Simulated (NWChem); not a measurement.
```tsv
	SMILES	formula	geometry optimised at
A	[NH2][Cd][I]	CdNH2I	PBE0/def2-SVP
B	[NH2][PbH]	PbNH3, singlet	PBE0/def2-SVP
C	FB(O)I	BHOIF	PBE0/def2-SVP
D	O[Si](F)(F)Cl	SiHOClF2	PBE0/def2-SVP
```

Q: Rank by lowest singlet excitation energy, lowest first, as NWChem gives it at PBE/def2-SVP, TDA; def2 core potentials past Kr. Flexible species stand in one conformer each, which need not be the lowest.

A: B (3.38 eV), A (3.90 eV), C (5.69 eV), D (7.80 eV)
